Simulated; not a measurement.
C3H9FMoO3S (`C[O][Mo]([F])(=[S])([O]C)[O]C`), relaxed with RKS PBE-D4/def2-SVP from a rough embedded geometry. The force threshold is 0.03 eV/Å; the program also tests the step.

Total charge 0; spin multiplicity 1. Mo takes the def2 core potential.

Start:

```xyz
18

C    -2.498   -0.126   -0.103
O    -1.441   -1.113   -0.277
Mo    0.217    0.278   -0.714
F     0.251    0.462   -2.760
S    -0.126   -1.647   -2.346
O     1.625   -0.774    0.918
C     1.195   -2.059    0.597
O    -0.104    1.825    0.811
C     1.197    2.463    0.696
H    -3.387   -0.717    0.029
H    -2.226    0.405    0.786
H    -2.508    0.457   -1.020
H     0.793   -2.122   -0.467
H     2.096   -2.770    0.595
H     0.439   -2.345    1.324
H     1.967    1.794    1.110
H     1.169    3.383    1.242
H     1.343    2.606   -0.422
```

```csv
step,energy (eV),largest force (eV/Å),largest move (Å)
1,-24773.0107,3.250,0.000
2,-24775.5219,2.650,0.195
3,-24777.2007,2.147,0.193
4,-24778.6561,3.222,0.199
5,-24779.8677,2.176,0.196
6,-24780.7774,1.209,0.197
7,-24781.2060,0.831,0.195
8,-24781.4343,0.423,0.195
9,-24781.6071,0.412,0.200
10,-24781.7158,0.277,0.194
11,-24781.8050,0.251,0.200
14,-24781.9461,0.364,0.195
17,-24781.9762,0.208,0.079
20,-24781.9872,0.100,0.021
23,-24781.9959,0.511,0.195
26,-24782.1111,0.302,0.193
29,-24782.3364,0.624,0.194
32,-24782.5046,0.385,0.186
35,-24782.5725,0.297,0.092
38,-24782.6414,0.465,0.196
41,-24782.6800,0.312,0.200
44,-24782.6869,0.131,0.098
47,-24782.6927,0.050,0.073
50 (rejected),-24782.6949,0.129,0.097
53,-24782.6973,0.036,0.021
55,-24782.6975,0.019,0.004
```

End:

```xyz
18

C    -2.788    0.379    0.436
O    -1.677   -0.467    0.295
Mo    0.035   -0.289   -0.428
F     1.919   -0.011   -0.158
S    -0.237   -0.090   -2.536
O     0.495   -2.080   -0.138
C     1.624   -2.858    0.138
O    -0.044    1.522    0.130
C     0.853    2.599    0.068
H    -3.430    0.022    1.269
H    -2.438    1.414    0.652
H    -3.380    0.391   -0.507
H     1.788   -3.587   -0.686
H     2.517   -2.199    0.230
H     1.482   -3.417    1.089
H     0.623    3.324    0.878
H     0.760    3.111   -0.917
H     1.898    2.237    0.184
```

Run time 110 s (4 threads of an AMD EPYC 7R13 on a shared host and a share of an NVIDIA H100 80 GB); peak host memory 0.88 GiB.
